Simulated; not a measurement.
The numbers below are computed, except where a source is named.
The californium ion Cf1.7+, 96.3 electrons, occupied as [Kr] 4d10 4f14 5s2 5p5.3 5d10 5f10 6s2 6p6 7s1 (fractional occupations, a model configuration). Code: a radial shooting solver on a logarithmic mesh with Libxc functionals. Model: scalar-relativistic Kohn-Sham, LDA (Slater exchange, Perdew-Wang correlation), spin-unpolarised, spherical densities, point nucleus.

Radial electron density D(r) = 4 pi r^2 rho(r):

```
   r/bohr * D(r) (the largest magnitude, 195, reaches the edge; | marks zero)
0.0008192 |      *
 0.001119 |         *
 0.001541 |              *
 0.002106 |                   *
 0.002877 |                          *
  0.00393 |                                *
 0.005412 |                                      *
 0.007393 |                                        *
   0.0101 |                                      *
  0.01391 |                                   *
    0.019 |                                    *
  0.02596 |                                             *
  0.03575 |                                                      *
  0.04884 |                                                  *
  0.06672 |                                           *
  0.09116 |                                                  *
   0.1255 |                                                  *
   0.1715 |                                   *
   0.2343 |                                     *
   0.3227 |                                 *
   0.4408 |                *
   0.6022 |            *
   0.8293 |         *
    1.133 |     *
    1.548 |  *
    2.115 |*
    2.912 *
    3.978 *
    5.435 *
    7.484 *
```

D(r) has 4 maxima, at r = 0.00745, 0.0384, 0.109, 0.264 bohr, and minima at 0.0156, 0.0683, 0.190 bohr, inside which lie 1.82, 10.79, 30.28 electrons.

Timing: the run behind this took 0.21 s of wall time on one thread (processor not recorded).
